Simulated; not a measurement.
Kinetic energies: the exact non-interacting value of the Kohn-Sham orbitals and orbital-free approximations, as 100 (|E| - |E exact|)/|E exact|, negative where the magnitude is too small. Species: Sb [Kr] 4d10 5s2 5p3; Xe [Xe]; Ag [Kr] 4d10 5s1; N4+ [He] 2s1; Tl70+ [Ne] 3s1. All-electron calculation, non-relativistic Kohn-Sham, r2SCAN, spin-polarised, spherical densities, point nucleus; meta-GGA in the generalised Kohn-Sham scheme. Program: a radial shooting solver on a logarithmic mesh with Libxc functionals. Every spin shell is full or empty, so the densities are truly spherical. Functionals are evaluated on that one density, not self-consistently.

| functional | Sb | Xe | Ag | N4+ | Tl70+ |
|---|---|---|---|---|---|
| exact (hartree) | 6313.61 | 7232.24 | 5197.89 | 48.3219 | 12724.1 |
| Thomas-Fermi | -5.25 | -5.18 | -5.38 | -9.85 | -6.16 |
| von Weizsacker | -58.70 | -59.46 | -57.57 | -5.79 | -46.10 |
| TF + vW | +36.05 | +35.36 | +37.05 | +84.37 | +47.74 |
| TF + vW/9 | -0.66 | -0.67 | -0.66 | +0.62 | -0.17 |
| APBEK | +0.14 | +0.11 | +0.15 | +0.37 | +0.57 |
| revAPBEK | +0.31 | +0.29 | +0.33 | +1.19 | +0.87 |
| Perdew 92 | -0.65 | -0.67 | -0.65 | +0.64 | -0.16 |
| Thakkar | -0.56 | -0.60 | -0.53 | +0.62 | +0.12 |
| Pearson | -0.90 | -0.90 | -0.92 | -3.89 | -0.99 |
| LKT | +19.07 | +18.63 | +19.68 | +55.80 | +27.12 |
| PG1 | +14.98 | +14.62 | +15.48 | +48.51 | +22.01 |
| DePristo-Kress | -0.08 | -0.11 | -0.07 | -0.02 | +0.46 |
| Ernzerhof | -0.38 | -0.41 | -0.37 | +3.43 | +0.50 |

Time and hardware: 5 timed runs behind this took 0.1 to 0.28 s of wall time each (median 0.22 s), on one thread (processor not recorded).
